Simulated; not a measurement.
Reactions of `[CH3][Zn][CH2]F`.

Gas-phase electronic energies from the program, PBE0-D4/def2-TZVP geometries. CBS: MP2 limit from def2 TZ/QZ plus the TZ coupled-cluster correction, frozen cores. This one scheme is used for every species. Triplets are unrestricted, without spin–orbit coupling. Scalar relativity is left out up to krypton. Each species was taken in one conformer, which may not be the lowest.

Question: Order these by ΔE at CCSD(T)/CBS, lowest first. (Estimate.)
A. `[CH3][Zn][CH2]F` → `C[CH](F)[ZnH]`
B. `[CH3][Zn][CH2]F` + H₂ → `F[CH2][ZnH]` + CH₄
C. `[CH3][Zn][CH2]F` + `NC[SiH3]` → `FCNC[SiH3]` + `[CH3][ZnH]`
D. `[CH3][Zn][CH2]F` → `[CH2]` (triplet) + `F[CH2][ZnH]`
E. `[CH3][Zn][CH2]F` + H–F → `F[CH2][Zn][F]` + CH₄
F. `[CH3][Zn][CH2]F` + `C[O][AlH2]` → `C[O][Zn][CH3]` + `F[CH2][AlH2]`
G. `[CH3][Zn][CH2]F` + H₂S → `[CH3][Zn][CH2]S` + H–F
H. `[CH3][Zn][CH2]F` → `C[CH2][Zn][F]`

Answer: H (-39.3 kcal/mol), E (-24.7 kcal/mol), G (-15.4 kcal/mol), B (-8.3 kcal/mol), C (-3.7 kcal/mol), A (+5.8 kcal/mol), F (+20.6 kcal/mol), D (+112.0 kcal/mol).

Largest T1 diagnostic: 0.016, for `F[CH2][Zn][F]`.

Wall-clock times of runs on species here: PBE0-D4/def2-TZVP vibrational analysis (14 runs), 0.15 s to 6.8 min each. They ran on 2 to 4 threads of various AMD EPYC, Arm Neoverse and Intel Xeon processors (where recorded), plus one NVIDIA H100 GPU for one of the runs. Some shared hosts and GPUs; development build.
